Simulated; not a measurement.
The numbers below are computed, except where a source is named.
Og, configuration [Rn] 5f14 6d10 7s2 7p6 (a chosen configuration; the ground configuration is not known). Level of theory: Dirac Kohn-Sham, LDA (Slater exchange, VWN5 correlation), spin-unpolarised, spherical densities, finite nucleus; Fermi nuclear charge, rms radius 6.14 fm (estimated from 0.836 A^(1/3) + 0.57 fm) (a radial shooting solver on a logarithmic mesh with Libxc functionals).

Unscreened Slater integrals over Kohn-Sham orbitals (cm^-1). Large and small components are both included.

integral          value
F0(7p3/2,7p3/2)   66852
F2(7p3/2,7p3/2)   35953
F0(7p3/2,7p1/2)   76567
G2(7p3/2,7p1/2)   31418
F0(7p3/2,7s1/2)   79342
G1(7p3/2,7s1/2)   30741
F0(7p3/2,6d5/2)   82918
F2(7p3/2,6d5/2)   26477
G1(7p3/2,6d5/2)  9199.4
G3(7p3/2,6d5/2)  7925.9
F0(7p1/2,7p1/2)   94771
F0(7p1/2,7s1/2)  101110
G1(7p1/2,7s1/2)   68624
F0(7p1/2,6d5/2)  110430
G3(7p1/2,6d5/2)   25865
F0(7s1/2,7s1/2)  109260
F0(7s1/2,6d5/2)  122330
G2(7s1/2,6d5/2)   42576
F0(6d5/2,6d5/2)  147140
F2(6d5/2,6d5/2)   79340
F4(6d5/2,6d5/2)   53984

The calculation behind this needed 0.3 s of wall time on one thread (processor not recorded).
